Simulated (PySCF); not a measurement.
Compound: C3H10GeO2.
SMILES: `CCOC[O][GeH3]`

Torsions of this conformer, `[CH3:1][CH2:2][O:3][CH2:4][O:5][GeH3:6]`: C1–C2–O3–C4 73°, C2–O3–C4–O5 152°, O3–C4–O5–Ge6 -35°.

The closed-shell ground state was solved at several levels (PySCF, density fitting, gas phase). One conformer (not necessarily the lowest) at the PBE0-D3(BJ)/def2-SVP geometry, without solvent, vibrations or thermal averaging. Relativistic effects, spin–orbit coupling among them, are left out although an element past zinc is present.

| level | basis functions | HOMO (eV) | LUMO (eV) | gap (eV) | dipole (D) |
| --- | --- | --- | --- | --- | --- |
| B3LYP/pcSseg-1 | 176 | -7.20 | 0.60 | 7.80 | 2.15 |
| B3LYP/pcJ-1 (pcSseg-1 on Ge) | 276 | -7.20 | 0.61 | 7.81 | 2.15 |
| wB97X-D/def2-SVPD | 224 | -9.39 | 1.85 | 11.24 | 2.14 |

(1) Estimate the row for PBE0/pcSseg-1, a basis of 176 functions; the other rows only guide the guess.

(2) How far do the dipole and the HOMO energy spread over the levels?

Answers

(1) HOMO -7.43 eV, LUMO 0.82 eV, gap 8.25 eV, dipole 2.17 D.

(2) The dipole runs from 2.14 to 2.17 D (mean 2.15 D) and the HOMO from -9.39 to -7.20 eV.

Timing: 4 timed runs behind this (inputs of 16 atoms) needed 19 s to 2.4 min of wall time each, on one thread (processor not recorded). For example: B3LYP/pcSseg-1 NMR shielding, 19 s; PBE0/pcSseg-1 NMR shielding, 20 s; TDDFT wB97X-D/def2-SVPD, 2.4 min. The times give a sense of scale, and aren't a controlled comparison.
